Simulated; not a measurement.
Two isomers of CH5NOSi2: A = `O=C[SiH]1N[SiH2]1`, B = `[SiH3]OC1=N[SiH2]1`.

Gas-phase electronic energies from the program, PBE0-D4/def2-TZVP geometries. CCSD(T)/CBS adds triple-zeta CCSD(T) − MP2 to the extrapolated MP2 energy (def2 sets, frozen cores). Functionals use def2-TZVPP. B3LYP here is the variant with VWN-RPA as its local correlation; programs differ in this. One conformer a species, not always the lowest.

Task: Which isomer does CCSD(T)/CBS put lower? Give the gap. (Best estimate.)

Result: Computed: B, by 1.3 kcal/mol.

Task: Give E(B) − E(A) in kcal/mol with B3LYP, ωB97M-V, CCSD(T)/def2-TZVPP, B2PLYP, r2SCAN-D4, PBE0-D4, MP2/def2-TZVPP. (Best estimate.)

Result: the program gave: B3LYP -0.7, ωB97M-V -1.8, CCSD(T)/def2-TZVPP -2.4, B2PLYP -2.2, r2SCAN-D4 -0.1, PBE0-D4 1.7, MP2/def2-TZVPP -4.2. The order is the other way round with PBE0-D4.

Largest T1 diagnostic: 0.015.

In def2-TZVPP, CCSD(T) changes the Hartree–Fock value by +3.2 kcal/mol (the triples alone add −0.1 kcal/mol) and MP2 changes it by +1.4 kcal/mol. From PBE to PBE0 (25 % exact exchange), in def2-TZVPP and without D4, E(B) − E(A) moves by −1.3 kcal/mol.

Wall times of runs on species here (10 atoms): PBE0-D4/def2-TZVPP single point (2 runs), 3.1 to 4.2 s each; CCSD(T)/def2-TZVPP single point (2 runs), 2.1 to 2.4 min each. They ran on 4 threads of Arm Neoverse V1. The hosts were shared, so the times are rough. The program was a development build.
